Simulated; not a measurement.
Consider the redistribution: `O[SiH2]I` + `C[BH][SnH2][GaH2]` → `CB[SiH](O)I` + `[GaH2][SnH3]`.

Gas-phase electronic energies from the program, PBE0-D4/def2-TZVP geometries. CCSD(T)/CBS adds triple-zeta CCSD(T) − MP2 to the extrapolated MP2 energy (def2 sets, frozen cores). Functionals use def2-TZVPP. B3LYP here is the variant with VWN-RPA as its local correlation; programs differ in this. def2 core potentials past Kr. For Ga, I, Sn outer-core shells are correlated without core-valence functions, which leaves a few kJ/mol of doubt a bond. Scalar relativity is left out up to krypton. Each species was taken in one conformer, which may not be the lowest.

`O[SiH2]I`:

Z-matrix (Å, degrees):
```
Si
I 1 2.446
O 1 1.635 2 111.4
H 1 1.475 2 108.7 3 116.9
H 1 1.482 2 105.7 3 -122.4
H 3 0.959 1 118.3 2 -55.5
```

`C[BH][SnH2][GaH2]`:

```xyz
12

C    -1.898   -0.971   -0.656
B    -0.521   -0.433   -1.119
Sn    1.277   -0.354    0.225
Ga    1.438    2.013    1.342
H    -2.746   -0.438   -1.095
H    -2.043   -1.087    0.419
H    -1.943   -1.985   -1.092
H    -0.393   -0.041   -2.245
H     1.157   -1.523    1.476
H     2.736   -0.674   -0.613
H     2.344    3.146    0.730
H     0.592    2.347    2.629
```

`CB[SiH](O)I`:

Z-matrix (Å, degrees):
```
C
B 1 1.552
H 1 1.103 2 104.1
H 1 1.092 2 113.7 3 -114.4
H 1 1.091 2 115.7 3 116.7
Si 2 1.980 1 122.8 3 -104.6
H 2 1.199 1 120.9 3 79.2
I 6 2.492 2 88.8 1 -94.0
O 6 1.640 2 115.2 1 19.8
H 6 1.485 2 122.5 1 159.0
H 9 0.959 6 118.3 2 -173.0
```

`[GaH2][SnH3]`:

Cartesian coordinates in Å:
```
Ga 0.147 -0.608 1.410
Sn -0.119 0.408 -0.989
H 0.018 0.317 2.675
H 0.453 -2.137 1.612
H -0.410 -0.767 -2.196
H -1.395 1.545 -1.071
H 1.307 1.242 -1.442
```

(1) Is it downhill or uphill in electronic energy at CCSD(T)/CBS, and by how much? (Estimate.)

(2) What do these levels give: PBE0-D4, B3LYP-D4, ωB97X-V, PBE, B3LYP, HF/def2-TZVPP, MP2/def2-TZVPP, SCS-MP2/def2-TZVPP, CCSD/def2-TZVPP, HF/def2-QZVPP, HF/CBS(def2), CCSD/CBS(def2)? (An estimate is asked.)

Largest T1 diagnostic among the species: 0.014.

Results:

(1) The program gave: Uphill: ΔE = +11.1 kJ/mol.

(2) The calculation gave: PBE0-D4 0.1, B3LYP-D4 1.8, ωB97X-V 2.8, PBE 0.0, B3LYP 6.0, HF/def2-TZVPP 11.6, MP2/def2-TZVPP 12.6, SCS-MP2/def2-TZVPP 12.1, CCSD/def2-TZVPP 8.4, HF/def2-QZVPP 12.3, HF/CBS(def2) 12.4, CCSD/CBS(def2) 12.5 kJ/mol.

The D4 term adds −4.2 kJ/mol with B3LYP and −2.3 kJ/mol with PBE0; it sums over pairs of atoms, weighted by their polarisabilities, and B3LYP, whose exchange is more repulsive, gets the larger term.

Wall times of runs on species here (6 to 12 atoms): PBE0-D4/def2-TZVPP single point (4 runs), 2.3 to 14 s each on 2 to 4 threads, plus one NVIDIA H100 GPU for one of the runs; wB97X-V/def2-TZVPP single point (4 runs), 7.5 to 16 s each on 2 to 4 threads, plus one NVIDIA H100 GPU for one of the runs; CCSD(T)/def2-TZVPP single point (4 runs), 17 s to 4.7 min each on 2 to 4 threads, plus one NVIDIA H100 GPU for one of the runs; PBE0-D4/def2-TZVP vibrational analysis (3 runs), 66 s to 3.1 min each on 2 threads, plus one NVIDIA H100 GPU for one of the runs. They ran on various AMD EPYC and Arm Neoverse processors. The hosts and some GPUs were shared, and the program was a development build.
